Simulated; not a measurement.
Correlation energies of `FB(Cl)CCl` by basis set

```
atom    x (Å)    y (Å)    z (Å)
  F1  -0.0036  -1.7515  -0.7963
  B2   0.0430  -0.4383  -0.7465
 Cl3   0.4932   0.4251  -2.1977
  C4  -0.2733   0.3100   0.5956
 Cl5   1.3098   0.3469   1.4401
  H6  -0.9694  -0.2317   1.2349
  H7  -0.5997   1.3395   0.4699
```

Charge 0, multiplicity 1. All single points use the PBE0-D4/def2-TZVP geometry. It is one conformer, not always the lowest. Frozen core, restricted reference. CBS rows extrapolate triple and quadruple zeta; past MP2 they add the triple-zeta difference.

| basis | HF (Eh) | MP2 corr. | CCSD corr. | (T) | CCSD(T) total |
| --- | --- | --- | --- | --- | --- |
| def2-SVP | ? | ? | -0.70878 | -0.01684 | ? |
| def2-TZVPP | -1082.35899 | -0.88796 | -0.93129 | -0.03699 | -1083.32727 |
| def2-QZVPP | -1082.39150 | ? | – | – | – |
| CBS(def2) | -1082.39598 | -1.02791 | ? | as TZ | ? |

Fill in the withheld values. (Estimate.)

Computed: def2-SVP HF (Eh): -1081.84720; def2-SVP MP2 corr.: -0.66747; def2-SVP CCSD(T) total: -1082.57282; def2-QZVPP MP2 corr.: -0.96836; CBS(def2) CCSD corr.: -1.07123; CBS(def2) CCSD(T) total: -1083.50420.

Wall times of runs on this molecule (7 atoms): PBE0-D4/def2-SVP single point, 1.4 s; PBE0-D4/def2-TZVPP single point, 8.1 s; PBE0-D4/def2-TZVP relaxation, 40 s; PBE0-D4/def2-TZVP vibrational analysis, 2.5 min. They ran on 2 threads of Arm Neoverse V1. The hosts were shared, so the times are rough. The program was a development build.
